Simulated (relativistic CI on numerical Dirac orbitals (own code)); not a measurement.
# One change at a time: Mc CIV

Base calculation: Dirac-Coulomb-Breit CI, separate exchange-only KLI orbitals for each configuration, a model potential for QED, unscaled Slater integrals.

CI space (outside the closed core [Ne]): 3s², 3s3p, 3p², 3s3d, 3d², 3p3d, 3p4s, 3s4s, 3d4s, 3s4p, 3s4d, 3s4f, 3s5s, 3s5p, 4s², 3s5d. Levels of other configurations are missing.

The lowest level and the first level of each name with at least 55 % of one term (blank where a level has no safe partner in the second run):

| Level | Base (eV) | Shift (eV) |
| --- | --- | --- |
| 3s² ¹S0 | 0.00 | 0.00 |
| 3s3p ³P°0 | 268.06 | -81.30 |
| 3s3p ³P°1 | 298.46 | -111.70 |
| 3p² ³P0 | 642.44 | -213.74 |
| 3s3p ³P°2 | 3835.63 | -3648.86 |
| 3s3p ¹P°1 | 3900.17 | -3637.48 |
| 3p² ³P1 | 4177.67 | -3748.97 |
| 3s3d ³D1 | 4207.29 | -3689.28 |
| 3p3d ³F°2 | 4490.47 | -3771.95 |
| 3s3d ³D3 | 4830.59 | -4312.58 |
| 3s3d ¹D2 | 4861.26 | -4290.73 |
| 3p² ³P2 | 7756.92 | -7328.21 |
| 3p² ¹S0 | 7792.91 | -7298.68 |
| 3p3d ³P°0 | 8108.24 | -7356.06 |
| 3d² ³F2 | 8441.69 | -7395.79 |
| 3d² ³P0 | 8492.12 | -7419.01 |
| 3p3d ³F°4 | 8694.22 | -7975.70 |
| 3p3d ³D°3 | 8743.39 |  |
| 3p3d ¹P°1 | 8766.81 | -7955.08 |
| 3d² ³F3 | 9059.15 | -8013.25 |
| 3d² ¹G4 | 9082.80 |  |
| 3d² ³P1 | 9091.69 | -8018.57 |

At this charge energies of transitions that change n are usually good to better than 1 %, and those within a shell (Δn = 0) to a few per cent.

Question: One thing was changed in a second run, which moved the levels as shown. Which?
A. configuration mixing switched off
B. QED terms removed
C. non-relativistic limit
D. Breit term removed

Answer: C. Non-relativistic limit. Without relativity the fine structure collapses and s electrons lose their extra binding.

LS names give the leading component of a level, which can be under half, so a name can repeat, a term be missing and a line seem to break the LS rules.

Of two timed runs behind this, the shorter took 0.27 s of wall time and the longer 0.84 s, on one thread (processor not recorded).
